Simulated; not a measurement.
Reactions of C2H8OSi (`CCO[SiH3]`).

Gas-phase electronic energies from the program, PBE0-D4/def2-TZVP geometries. CCSD(T)/CBS is the MP2 limit (def2-TZVPP, def2-QZVPP) plus CCSD(T) − MP2 in def2-TZVPP, frozen cores. This one scheme is used for every species. DFT in def2-TZVPP. For Ge, Sc outer-core shells are correlated without core-valence functions, which leaves a few kJ/mol of doubt a bond. Scalar relativity is left out up to krypton. One conformer a species, not always the lowest.

| reaction | PBE-D4 (kJ/mol) |
| --- | --- |
| `CCO[SiH3]` + `O[SiH2]S` → `O[SiH2]S[SiH3]` + ethanol | 15 |
| `CCO[SiH3]` + `C[O][Sc]([OH])[Cl]` → `C[O][Sc]([Cl])[O][SiH3]` + ethanol | -20 |
| `CCO[SiH3]` + `BN[SiH2]Cl` → `BN([SiH3])[SiH2]Cl` + ethanol | 45 |
| `CCO[SiH3]` + `F[C]1=C[CH2][AlH]1` → `F[C]1=C([SiH3])[CH2][AlH]1` + ethanol | 66 |
| `CCO[SiH3]` + `C#CN` → `NC#C[SiH3]` + ethanol | 30 |
| `CCO[SiH3]` + `[AlH2][SiH2]O[SiH3]` → `[AlH2][SiH]([SiH3])O[SiH3]` + ethanol | 58 |
| `CCO[SiH3]` + `[SiH3]SS` → `CCSS[SiH3]` + silanol | -54 |
| `CCO[SiH3]` + `[CH3][Ge]([OH])([OH])[OH]` → `C[O][Ge]([CH3])([OH])[OH]` + `CO[SiH3]` | 69 |
| `CCO[SiH3]` + `[NH2][ZnH]` → `C[CH2][Zn][NH2]` + silanol | -48 |
| `CCO[SiH3]` + H₂O → `OCO[SiH3]` + CH₄ | 14 |

(1) Give the CCSD(T)/CBS values in the same order. (Best estimate.)

Largest T1 diagnostic: 0.016, for `[NH2][ZnH]`.

Results:

(1) The program gave: 26, -24, 47, 78, 44, 85, -54, 72, -53, 24 kJ/mol.

Wall times of runs on species here: PBE0-D4/def2-TZVP vibrational analysis (21 runs), 0.8 s to 9.5 min each. They ran on 2 to 4 threads of various AMD EPYC, Arm Neoverse and Intel Xeon processors (where recorded), plus one NVIDIA H100 GPU for one of the runs. Some shared hosts and GPUs; development build.
